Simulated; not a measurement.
Ideal-gas functions of `O/C=C/BF` at 298.15 K and 1 bar, from a frequency run at PBE0-D4/def2-TZVP.

Molar mass 73.86 g/mol, point group Cs (symmetry number 1), electronic degeneracy 1, moments of inertia 14.066, 250.393, 264.459 u Å². Harmonic wavenumbers (cm⁻¹, unscaled): 125, 184, 310, 425, 524, 585, 849, 903, 1020, 1069, 1112, 1144, 1188, 1334, 1373, 1432, 1679, 2588, 3142, 3196, 3812.

Use S(trans) = R[1.5 ln M + 2.5 ln T − 1.1517]; rotational temperatures θ = 24.2544 K / I; S(rot) = R[ln(√π/σ · √(T³/θAθBθC)) + 1.5]; for each mode x = 1.438777 ν̃/T, S = R[x/(eˣ − 1) − ln(1 − e⁻ˣ)] and H = RT x/(eˣ − 1); 1 cm⁻¹ = 0.0119627 kJ/mol; R = 8.31446 J/(mol·K).

Question: By hand: the entropy, in J/(mol·K).

Answer: Translation 162.5. Rotation: θ = 1.7243, 0.0969, 0.0917 K, giving 105.7. Vibration, mode by mode: 12.64, 9.57, 5.70, 3.66, 2.51, 1.99, 0.72, 0.58, 0.36, 0.30, 0.25, 0.22, 0.18, 0.10, 0.08, 0.07, 0.02, 0.00, 0.00, 0.00, 0.00, in all 39.0. Electronic 0.0. Sum 307.2 J/(mol·K).

Question: By hand: H − E and G − E in kJ/mol, counted from the electronic energy.

Answer: Zero-point energy ½ × 27994 × 0.0119627 = 167.4; thermal vibration 6.9; translation, rotation and pV give 4 RT = 9.9. H − E = 184.2 kJ/mol, and G − E = 184.2 − 298.15 × 307.2/1000 = 92.6 kJ/mol.

Vibration gives 13 % of the entropy, 12.6 J/(mol·K) of it from the mode under 150 cm⁻¹: soft modes count most, and the harmonic formula is weakest for them. The sum counts one conformer and one mirror image; others add a mixing term.

Wall-clock times of runs on this molecule (9 atoms): PBE0-D4/def2-TZVP relaxation, 29 s; PBE0-D4/def2-TZVP vibrational analysis, 1.8 min. They ran on 2 threads of Arm Neoverse V2. The hosts were shared with other jobs. The program was a development build.
